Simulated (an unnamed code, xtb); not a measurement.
One start relaxed at several levels (xtb for GFN2-xTB, else the unnamed code in def2-TZVP; the unnamed code runs restricted): C2H6Cl2Si (intended: SMILES [SiH3][C@@H](Cl)CCl), every atom displaced at random, sigma 0.10 A.

```xyz
11

Si     0.1045     1.1752    -0.8788
C     -0.3441     0.1904     0.5480
Cl    -2.2469    -0.0668     0.3176
C      0.4023    -1.2602     0.3616
Cl     0.1155    -2.4389     1.9819
H      1.4985     1.4564    -0.8868
H     -0.1251     0.6066    -2.2191
H     -0.4252     2.4645    -0.7575
H     -0.2297     0.6722     1.5222
H      1.3439    -1.0985     0.4273
H     -0.0935    -1.7009    -0.4164
```
Charge 0, spin multiplicity 1.

Bonds are judged by distance (1.2 times the sum of covalent radii, 1.32 for bridging hydrogen, 1.5 where pieces are held stiffly; atoms across a flat four-ring of two O, N, S or halogen bridges, and doubly bridged s-block atoms, are not joined).

| level | first stationary point | lowering from it (kcal/mol) | final structure | point group | C–C bonds (Å) | C–Cl bonds (Å) | C–Si bonds (Å) | lowest mode (cm⁻¹) | rough cost (core-s, shared machine) |
|---|---|---|---|---|---|---|---|---|---|
| GFN2-xTB | minimum | 0.0 | same bonds | C1 | 1.505 | 1.792 to 1.795 | 1.920 | 76 | - |
| PBE | minimum | 0.0 | same bonds | C1 | 1.511 | 1.805 to 1.812 | 1.912 | 93 | 400 |
| PBE0 | minimum | 0.0 | same bonds | C1 | 1.505 | 1.784 to 1.791 | 1.899 | 96 | 700 |
